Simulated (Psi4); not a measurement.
# MP2, SCS-MP2 and SOS-MP2 from spin components

System: H$_{3}$S, charge +1, singlet, at a GFN2-xTB geometry. Level: MP2/6-31G** run with Psi4. Sums are taken with unrounded values, so a last digit can differ.

The Psi4 input:
```
memory 2 GB

molecule mol {
1 1
S     0.105582   -0.001908    0.046136
H    -0.318222    0.997054   -0.765660
H    -0.350826   -0.980451   -0.772822
H    -1.020267    0.013923    0.800299
}

set {
  basis 6-31g**
  reference rhf
  freeze_core true
}

energy('mp2')
print_variables()
```

It gave an SCF energy of -398.951093 Eh, a same-spin correlation energy of -0.025441 Eh and an opposite-spin one of -0.114323 Eh.

### Question
Work out the MP2, SCS-MP2 (6/5 and 1/3) and SOS-MP2 (1.3 and 0) correlation and total energies.

### Answer
MP2: -0.114323 + (-0.025441) = -0.139764 Eh, total -399.090856 Eh, as the program printed. SCS-MP2: 1.2 × (-0.114323) + (-0.025441)/3 = -0.145668 Eh, total -399.096761 Eh. SOS-MP2: 1.3 × (-0.114323) = -0.148620 Eh, total -399.099713 Eh. Opposite spins carry 82 % of the MP2 correlation; same-spin pairs are already kept apart by exchange.
